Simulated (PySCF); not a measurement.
A side-by-side comparison of computed properties.

First species: C7H8F2.
SMILES: `C=C[C@@H](F)C1=CC[C@H]1F`

Second species: C₄H₈O₃Si.
SMILES: `COC[Si@H]1COC1=O`

Levels: wB97X-D/def2-SVPD for dipole moment, HOMO energy, LUMO energy, HOMO–LUMO gap, static isotropic polarisability and electronic spatial extent ⟨r²⟩ about the centre of nuclear charge; TDDFT wB97X-D/def2-SVPD for lowest singlet excitation; TDA wB97X-D/def2-SVPD for lowest triplet excitation (Tamm–Dancoff); GFN2-xTB for rotational constant A and rotational constant C. Geometries: GFN2-xTB. All species are isolated and taken at one optimised geometry, non-relativistic unless stated. Electronic properties by PySCF.

Dipoles, sizes and rotational constants follow the conformer. The torsions of the flexible species, by atom-mapped SMILES:
- `[CH2:1]=[CH:2][C@@H:3]([F:4])[C:5]1=[CH:6][CH2:7][C@H:8]1[F:9]`: C1–C2–C3–F4 141°, C2–C3–C5–C6 -99°
- `[CH3:1][O:2][CH2:3][Si@H:4]1[CH2:5][O:6][C:7]1=[O:8]`: C1–O2–C3–Si4 71°, O2–C3–Si4–C5 -176°

```
                                                         property    column X    column Y
                                                    dipole moment      1.01 D      3.84 D
                                                      HOMO energy    -9.40 eV    -9.27 eV
                                                      LUMO energy     1.16 eV     1.00 eV
                                                    HOMO–LUMO gap    10.56 eV    10.27 eV
                                        lowest singlet excitation     6.58 eV     4.85 eV
                         lowest triplet excitation (Tamm–Dancoff)     4.31 eV     4.21 eV
                                  static isotropic polarisability     81.3 au     83.1 au
electronic spatial extent ⟨r²⟩ about the centre of nuclear charge  1229 bohr²  1312 bohr²
                                            rotational constant A   2.225 GHz   2.933 GHz
                                            rotational constant C   0.932 GHz   0.876 GHz
```

Question: Which column belongs to which species?

Answer: Column X is the first species and column Y the second. The first has 17 atoms and 68 electrons, the second 16 and 70.

Question: How does each property change from the first species to the second?

Answer: dipole moment +2.83 D; HOMO energy +0.13 eV; LUMO energy -0.16 eV; HOMO–LUMO gap -0.29 eV; lowest singlet excitation -1.73 eV; lowest triplet excitation (Tamm–Dancoff) -0.10 eV; static isotropic polarisability +1.8 au; electronic spatial extent ⟨r²⟩ about the centre of nuclear charge +83 bohr²; rotational constant A +0.708 GHz; rotational constant C -0.056 GHz.

On the first: The vertical singlet–triplet gap S1 − T1 is 2.27 eV (TDDFT singlet less Tamm–Dancoff triplet; S1: HOMO→LUMO, weight 0.92; T1: HOMO→LUMO, weight 0.74). The principal polarisabilities are 65.9, 77.0 and 101.1 au; their mean is the isotropic value.

On the second: S1 lies 5.42 eV below the HOMO–LUMO gap; its leading configuration is HOMO→LUMO, weight 0.66. In atomic units the dipole is 1.51 e·bohr (1 au = 2.5417 D).

Of two timed runs behind this (TDDFT wB97X-D/def2-SVPD; inputs of 16 to 17 atoms), the shorter took 2.2 min of wall time and the longer 2.4 min, on one thread of Arm Neoverse N1 or Intel Xeon at 2.5 GHz. The hosts were shared, so the times are rough.
